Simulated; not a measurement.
System: C3H8O2Si, charge 0, multiplicity 1. SMILES: C[SiH](C)OC=O

Atoms: C1, Si2, C3, O4, C5, O6, H7, H8, H9, H10, H11, H12, H13, H14. Bonds: C1-Si2, C1-H7, C1-H8, C1-H9, Si2-C3, Si2-O4, Si2-H10, C3-H11, C3-H12, C3-H13, O4-C5, C5-O6, C5-H14.

Optimised bond lengths (Å) and angles (degrees) at several levels: HF/def2-TZVP with the program; SVWN5/def2-TZVP with the program; r2SCAN/def2-TZVP with the program; PBE0/def2-TZVP with the program; wB97X-V/def2-TZVP with the program.

| coordinate | HF/def2-TZVP | SVWN5/def2-TZVP | r2SCAN/def2-TZVP | PBE0/def2-TZVP | wB97X-V/def2-TZVP |
|---|---|---|---|---|---|
| C1-Si2 | 1.865 | 1.843 | 1.857 | 1.858 | 1.860 |
| C1-H7 | 1.085 | 1.101 | 1.093 | 1.093 | 1.094 |
| C1-H8 | 1.084 | 1.101 | 1.091 | 1.091 | 1.093 |
| C1-H9 | 1.087 | 1.102 | 1.094 | 1.094 | 1.095 |
| Si2-C3 | 1.865 | 1.843 | 1.857 | 1.858 | 1.860 |
| Si2-O4 | 1.682 | 1.712 | 1.712 | 1.709 | 1.711 |
| Si2-H10 | 1.474 | 1.494 | 1.484 | 1.485 | 1.483 |
| O4-C5 | 1.310 | 1.322 | 1.333 | 1.325 | 1.331 |
| Si2-C1-H7 | 111.0 | 111.2 | 111.1 | 111.0 | 111.1 |
| Si2-C1-H8 | 111.3 | 110.1 | 111.0 | 111.0 | 110.8 |
| Si2-C1-H9 | 110.0 | 110.2 | 110.1 | 109.9 | 110.0 |
| H7-C1-H8 | 108.4 | 108.7 | 108.5 | 108.6 | 108.6 |
| H7-C1-H9 | 107.7 | 107.8 | 107.6 | 107.8 | 107.8 |
